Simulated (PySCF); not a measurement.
HNaO, charge +1, doublet, geometry from GFN2-xTB (such geometries of metal compounds can be far from the true shape) (a state made from the parent by changing its charge; the spin is typed, not shown lowest). Base run: M062X/6-31G (PySCF).

The PySCF input:
```python
from pyscf import gto, scf, dft

mol = gto.M(
    atom='''
Na   -0.00000000   -0.00000000   -0.98015460
O     0.00000000    0.00000000    1.08981044
H     0.00000000    0.00000000    2.06321711
''',
    basis='6-31g',
    charge=1,
    spin=1,
    verbose=4,
)

mf = dft.UKS(mol)
mf.xc = 'm062x'
mf.kernel()
mf.analyze()
```

Variants of this job, named by their change:

| change | ΔE vs base (kcal/mol) | <S^2> | SCF cycles |
|---|---|---|---|
| base | 0.000 | 0.752 | 15 |
| charge = 2; multiplicity = 3; reference = restricted open-shell | 449.6 | 2.000 | 7 |
| charge = 2; multiplicity = 3 | [?] | [?] | 8 |
| reference = restricted open-shell | 0.395 | 0.750 | 12 |
| charge = 1; multiplicity = 4; reference = restricted open-shell | 209.8 | 3.750 | 12 |
| charge = 2; multiplicity = 1 | 515.1 | 0.000 | 7 |
| charge = 1; multiplicity = 6 | [?] | [?] | 9 |
| charge = 3; multiplicity = 2 | 1330.8 | 0.751 | 12 |
| charge = 0; multiplicity = 1 | -163.9 | 0.000 | 10 |
| charge = 1; multiplicity = 4 | [?] | [?] | 10 |
| charge = 1; multiplicity = 6; reference = restricted open-shell | 590.2 | 8.750 | 13 |

Task: Fill in the missing entries.

Result: 
- charge = 2; multiplicity = 3, ΔE vs base (kcal/mol): 448.1
- charge = 2; multiplicity = 3, <S^2>: 2.005
- charge = 1; multiplicity = 6, ΔE vs base (kcal/mol): 588.9
- charge = 1; multiplicity = 6, <S^2>: 8.752
- charge = 1; multiplicity = 4, ΔE vs base (kcal/mol): 208.7
- charge = 1; multiplicity = 4, <S^2>: 3.753

Open shells are given as the SCF converged; they aren't shown to be the lowest states, and a large step between rows can be another state.

All states are at the same geometry, so the differences are vertical. Another spin state of an ion may lie lower. Anions depend strongly on diffuse functions, and one that lies above the neutral species isn't bound at this level. A row whose <S^2> is well above S(S+1) is a mixture of spin states.
